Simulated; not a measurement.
Reactions of CH5ClGe, SMILES `Cl[CH2][GeH3]`.

Program: an electronic-structure code. Geometries: PBE0-D4/def2-TZVP. ΔE: electronic, gas phase. CBS: MP2 limit from def2 TZ/QZ plus the TZ coupled-cluster correction, frozen cores. This one scheme is used for every species. DFT in def2-TZVPP. For Ge, Se outer-core shells are correlated without core-valence functions, which leaves a few kJ/mol of doubt a bond. Scalar relativity is left out up to krypton. One conformer a species, not always the lowest.

| reaction | ωB97X-V (kJ/mol) | HF/CBS(def2) (kJ/mol) | r2SCAN-D4 (kJ/mol) |
| --- | --- | --- | --- |
| `Cl[CH2][GeH3]` + `[GeH3][SeH]` → `[GeH3][Se][GeH3]` + `CCl` | -82 | -90 | -86 |
| `Cl[CH2][GeH3]` + `O=CO` → `O=C(O)[CH2][GeH3]` + HCl | -64 | -62 | -67 |
| `Cl[CH2][GeH3]` + `BBC` → `BBCCCl` + GeH₄ | 12 | 11 | 12 |
| `Cl[CH2][GeH3]` + CH₃SH → `C[S][GeH3]` + `CCl` | -65 | -70 | -69 |
| `Cl[CH2][GeH3]` + `[ZnH2]` → `Cl[CH2][ZnH]` + GeH₄ | -4 | -2 | -7 |
| `Cl[CH2][GeH3]` + `OPO` → `O[P](O)[GeH3]` + `CCl` | -25 | -16 | -33 |
| `Cl[CH2][GeH3]` + `C1=CN1` → `[GeH3][CH2]N1C=C1` + HCl | -8 | 0 | -9 |
| `Cl[CH2][GeH3]` + `O[SiH](O)F` → `O[SiH](F)[O][GeH3]` + `CCl` | -64 | -85 | -61 |
| `Cl[CH2][GeH3]` + NH₃ → `[NH2][GeH3]` + `CCl` | -19 | -32 | -17 |
| `Cl[CH2][GeH3]` + `C[O][AlH2]` → `C[O][AlH][GeH3]` + `CCl` | -51 | -49 | -59 |

Question: Give the CCSD(T)/CBS values in the same order. (An estimate is asked.)

Answer: The calculation gave: -83, -65, 16, -63, -5, -22, -10, -58, -14, -52 kJ/mol.

Largest T1 diagnostic: 0.016, for `[ZnH2]`.

Wall-clock times of runs on species here (2 to 12 atoms): PBE0-D4/def2-TZVPP single point (24 runs), 0.2 to 3.8 s each; wB97X-V/def2-TZVPP single point (24 runs), 0.6 to 9 s each; PBE0-D4/def2-TZVP relaxation (24 runs), 0.65 to 95 s each; PBE0-D4/def2-TZVP vibrational analysis (20 runs), 1.5 s to 2.4 min each. They ran on 2 to 4 threads of various AMD EPYC, Arm Neoverse and Intel Xeon processors (where recorded). Some hosts were shared with other jobs. The program was a development build.
